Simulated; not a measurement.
Reaction (ligand exchange at a B–S bond): `OB(O)SC(F)(F)F` + `[CH3][Al]([CH3])[OH]` → `[CH3][Al]([CH3])[O]B(O)O` + `FC(F)(F)S`

Program: an electronic-structure code. Geometries: PBE0-D4/def2-TZVP. ΔE: electronic, gas phase. CCSD(T)/CBS adds triple-zeta CCSD(T) − MP2 to the extrapolated MP2 energy (def2 sets, frozen cores). DFT in def2-TZVPP. Each species was taken in one conformer, which may not be the lowest.

| level | ΔE (kJ/mol) |
| --- | --- |
| B2PLYP | -75.5 |
| HF/def2-QZVPP | -101.0 |

(1) What does CCSD(T)/CBS give? (Estimate.)

Largest T1 diagnostic among the species: 0.013.

Answers

(1) Computed: -72.8 kJ/mol. The listed levels differ from it by -2.7, -28.2 kJ/mol.

The D4 term adds +3.5 kJ/mol with B3LYP and +1.6 kJ/mol with PBE0; it sums over pairs of atoms, weighted by their polarisabilities, and B3LYP, whose exchange is more repulsive, gets the larger term. In def2-TZVPP, CCSD(T) changes the Hartree–Fock value by +24.9 kJ/mol (the triples alone add +5.1 kJ/mol) and MP2 changes it by +29.7 kJ/mol. From PBE to PBE0 (25 % exact exchange), in def2-TZVPP and without D4, ΔE moves by −7.7 kJ/mol.

B3LYP here is the variant with VWN-RPA as its local correlation; programs differ in this.

CCSD(T)/CBS has its own doubt, a few kJ/mol and more with outer-core shells, so smaller differences from it don't rank the levels.

Wall times of runs on species here (6 to 15 atoms): PBE0-D4/def2-TZVPP single point (4 runs), 1.4 to 7.5 s each on 2 threads, plus one NVIDIA H100 GPU for 2 of the runs; PBE0-D4/def2-TZVP vibrational analysis (2 runs), 49 s to 4.7 min each on 2 threads. The processor was AMD EPYC 7R13 (where recorded). Some hosts and some GPUs were shared with other jobs. The program was a development build.
